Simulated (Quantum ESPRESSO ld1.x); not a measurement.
ld1.x (Quantum ESPRESSO 7.5) input

```
 &input
    zed=101.0,
    iswitch=1,
    rel=2,
    dft='RXC-VWN',
    config='[Kr] 4d10',
    rel_dist='energy',
    lsmall=.true.,
    prefix='ld1',
    max_out_wfc=37,
    file_charge='ld1.rho',
 /
```

It prints (banner and zero overlaps left out):

```
     Program LD1 v.7.5 starts

     --------------------------- All-electron run ----------------------------

     dirac relativistic calculation

     atomic number is101.00
     dft =RXC-VWN   lsd =0 sic =0 latt =0  beta=0.20 tr2=1.0E-14
     Exchange-correlation= RXC-VWN
                           (   3   2   0   0   0   0   0)
     mesh =2153 r(mesh) =  99.57185 a.u. xmin = -8.00 dx = 0.00800
     1 Ry =  13.60569312 eV, c = 137.03599908

     n l j   nl                  e(Ry)          e(Ha)          e(eV)
     Spin orbit split results
     1 0 0.5 1S 1( 2.00)    -10868.2295     -5434.1148   -147869.7960
     2 0 0.5 2S 1( 2.00)     -2275.9301     -1137.9651    -30965.6066
     2 1 0.5 2P 1( 2.00)     -2206.5492     -1103.2746    -30021.6316
     2 1 1.5 2P 1( 4.00)     -1760.9767      -880.4883    -23959.3080
     3 0 0.5 3S 1( 2.00)      -743.5634      -371.7817    -10116.6952
     3 1 0.5 3P 1( 2.00)      -712.9516      -356.4758     -9700.2011
     3 1 1.5 3P 1( 4.00)      -605.7814      -302.8907     -8242.0761
     4 0 0.5 4S 1( 2.00)      -330.3981      -165.1990     -4495.2951
     4 1 0.5 4P 1( 2.00)      -316.6006      -158.3003     -4307.5710
     4 1 1.5 4P 1( 4.00)      -282.1180      -141.0590     -3838.4104
     3 2 1.5 3D 1( 4.00)      -560.7725      -280.3863     -7629.6987
     3 2 2.5 3D 1( 6.00)      -540.1758      -270.0879     -7349.4657
     4 2 1.5 4D 1( 4.00)      -261.7590      -130.8795     -3561.4130
     4 2 2.5 4D 1( 6.00)      -255.1428      -127.5714     -3471.3940
     Averaged results
     1 0     1S 1( 2.00)    -10868.2295     -5434.1148   -147869.7960
     2 0     2S 1( 2.00)     -2275.9301     -1137.9651    -30965.6066
     2 1     2P 1( 6.00)     -1909.5008      -954.7504    -25980.0825
     3 0     3S 1( 2.00)      -743.5634      -371.7817    -10116.6952
     3 1     3P 1( 6.00)      -641.5048      -320.7524     -8728.1178
     4 0     4S 1( 2.00)      -330.3981      -165.1990     -4495.2951
     4 1     4P 1( 6.00)      -293.6122      -146.8061     -3994.7973
     3 2     3D 1(10.00)      -548.4145      -274.2072     -7461.5589
     4 2     4D 1(10.00)      -257.7893      -128.8946     -3507.4016

     final scf error:  7.4E-15 reached in  39 iterations

     Etot =  -67097.462819 Ry,  -33548.731410 Ha, -912907.488452 eV

     Ekin =   88471.400106 Ry,   44235.700053 Ha, 1203714.720006 eV
     Encl = -168576.657269 Ry,  -84288.328635 Ha,-2293602.266505 eV
     Eh   =   13681.372880 Ry,    6840.686440 Ha,  186144.560900 eV
     Exc  =    -673.578536 Ry,    -336.789268 Ha,   -9164.502853 eV

     normalization and overlap integrals

     s(1S/1S) =  1.000000  <r> =   0.0118  <r2> =    0.0002  r(max) =   0.0068
     s(2S/2S) =  1.000000  <r> =   0.0488  <r2> =    0.0029  r(max) =   0.0418
     s(2P/2P) =  1.000000  <r> =   0.0390  <r2> =    0.0020  r(max) =   0.0299
     s(2P/2P) =  1.000000  <r> =   0.0505  <r2> =    0.0031  r(max) =   0.0392
     s(3S/3S) =  1.000000  <r> =   0.1269  <r2> =    0.0186  r(max) =   0.1192
     s(3P/3P) =  1.000000  <r> =   0.1185  <r2> =    0.0165  r(max) =   0.1091
     s(3P/3P) =  1.000000  <r> =   0.1383  <r2> =    0.0222  r(max) =   0.1291
     s(4S/4S) =  1.000000  <r> =   0.2597  <r2> =    0.0762  r(max) =   0.2548
     s(4P/4P) =  1.000000  <r> =   0.2550  <r2> =    0.0741  r(max) =   0.2488
     s(4P/4P) =  1.000000  <r> =   0.2858  <r2> =    0.0927  r(max) =   0.2828
     s(3D/3D) =  1.000000  <r> =   0.1185  <r2> =    0.0164  r(max) =   0.0992
     s(3D/3D) =  1.000000  <r> =   0.1241  <r2> =    0.0179  r(max) =   0.1032
     s(4D/4D) =  1.000000  <r> =   0.2731  <r2> =    0.0857  r(max) =   0.2652
     s(4D/4D) =  1.000000  <r> =   0.2813  <r2> =    0.0906  r(max) =   0.2739

     ------------------------ End of All-electron run ------------------------
```

Run on one thread of a shared host, so times are rough (Intel(R) Xeon(R) Processor @ 2.60GHz): 0.77 s of CPU time, 0.81 s wall, 39 iterations on 2153 mesh points.
